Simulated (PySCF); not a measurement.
**Bonding in `O=[N+]([O-])c1ccco1`**

Compound: C₄H₃NO₃.
Numbering: `[O:1]=[N+:2]([O-:3])[c:4]1[cH:5][cH:6][cH:7][o:8]1` (hydrogens: H9 on C5; H10 on C6; H11 on C7)

Structure used (PBE0-D3(BJ)/def2-TZVP), in Å, numbered top down from 1:
```xyz
11
C4H3NO3 angstrom
O      2.467   -0.820   -1.108
N      1.992    0.011   -0.366
O      2.600    0.894    0.207
C      0.588   -0.031   -0.128
C     -0.200    0.768    0.636
C     -1.510    0.249    0.477
C     -1.396   -0.812   -0.367
O     -0.116   -0.991   -0.743
H      0.131    1.606    1.226
H     -2.418    0.613    0.928
H     -2.107   -1.510   -0.777
```

Bond orders from the PBE0/pcSseg-2 density (PySCF). Geometry: PBE0-D3(BJ)/def2-TZVP; no solvent, vibrations or thermal averaging.

Q: Where do the orders between heavy atoms depart from those drawn in the SMILES?

A: The largest departure is 0.547, at N2–O3 (drawn single, 1.547), counting aromatic bonds as 1.5. Drawn single, order above 1.12: N2–O3 (1.547). Drawn double or triple, more than 0.30 short of the drawn order: O1–N2 (1.566). The bonds drawn aromatic range from 1.11 to 1.58. The SMILES, with its formal charges, is one Lewis structure only.

Q: Give the Mayer order of every bond, beside its length.

A: 
```tsv
bond	drawn as	length (Å)	Mayer order
O1–N2	double	1.211	1.566
N2–O3	single	1.216	1.547
N2–C4	single	1.425	1.020
C4–C5	aromatic	1.357	1.534
C5–C6	aromatic	1.418	1.264
C6–C7	aromatic	1.360	1.576
C7–O8	aromatic	1.345	1.127
O8–C4	aromatic	1.340	1.113
C5–H9	single	1.077	1.016
C6–H10	single	1.078	1.029
C7–H11	single	1.077	1.026
```

By pair of heavy elements: N–O: all 2 within 0.02 of one another (1.547 to 1.566). C–C: lowest C5–C6 (1.264, 1.418 Å), highest C6–C7 (1.576, 1.360 Å). C–O: all 2 within 0.02 of one another (1.113 to 1.127).

Q: Sum the orders of all bonds at each heavy atom with more than one neighbour and set the sums beside the valence in the SMILES.

A: N2 4.133 (drawn 4), C4 3.667 (drawn 4), C5 3.814 (drawn 4), C6 3.869 (drawn 4), C7 3.729 (drawn 4), O8 2.240 (drawn 2). Orders between atoms that aren't bonded are not in these sums.

For a closed shell the Mayer order of atoms A and B is Σ (PS)μν (PS)νμ over the basis functions μ on A and ν on B, with P the density and S the overlap matrix.

The run behind these numbers computed NMR shieldings as well. On an Arm Neoverse V1 with one thread, shared host, this took 50 s of wall time and 1.4 GiB of memory at its peak.
